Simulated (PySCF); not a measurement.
## J couplings in Ga(NHMe2)H3

Bonds: Ga1-N2 2.138 Å, N2-C3 1.461 Å, N2-C4 1.461 Å. Ga1 carries H12, H13, H14; N2 carries H5; C3 carries H6, H7, H8; C4 carries H9, H10, H11.

Method: PBE/pcJ-1 (pcSseg-1 on Ga) (spin–dipole term only in couplings to heteroatoms)//PBE0-D3(BJ)/def2-SVP, PySCF; isolated molecule, single conformer, non-relativistic. Couplings are averaged over pairs made equivalent by symmetry, fast rotation or ring inversion, so a value needn't be that of the named pair in this geometry, while other rotamers aren't included; one pair stands for each set, and the list holds those of at least 1.5 Hz over up to four bonds.

Isotopes: 13C, 1H, 15N.

| pair | bonds | J (Hz) |
| --- | --- | --- |
| N2, C3 | 1 | -2.9 |
| N2, H5 | 1 | -65.8 |
| C3, H6 | 1 | 131.4 |
| N2, H12 | 2 | -3.4 |
| C3, H5 | 2 | -1.8 |
| H6, H7 | 2 | -11.2 |
| H12, H13 | 2 | ? |
| C3, H9 | 3 | ? |
| C3, H12 | 3 | ? |
| H5, H6 | 3 | 7.2 |

Task: Estimate the withheld couplings, with signs.

Result: 
- 2J(H12,H13) = 14.7 Hz (mean over equivalent pairs that range from 14.1 to 15.7 Hz in this conformer)
- 3J(C3,H9) = 5.5 Hz (mean over equivalent pairs that range from 1.9 to 11.7 Hz in this conformer)
- 3J(C3,H12) = 2.5 Hz (mean over equivalent pairs that range from 1.3 to 4.6 Hz in this conformer)

Relativistic effects of the heavier atoms present are left out.

The PBE/pcJ-1 Ga:pcSseg-1 indirect spin-spin coupling run behind this (14 atoms in its input) needed 81 s of wall time on one thread of Intel Xeon at 2.5 GHz, with a peak memory of 0.73 GiB. The host was shared with other jobs, which can slow a run.
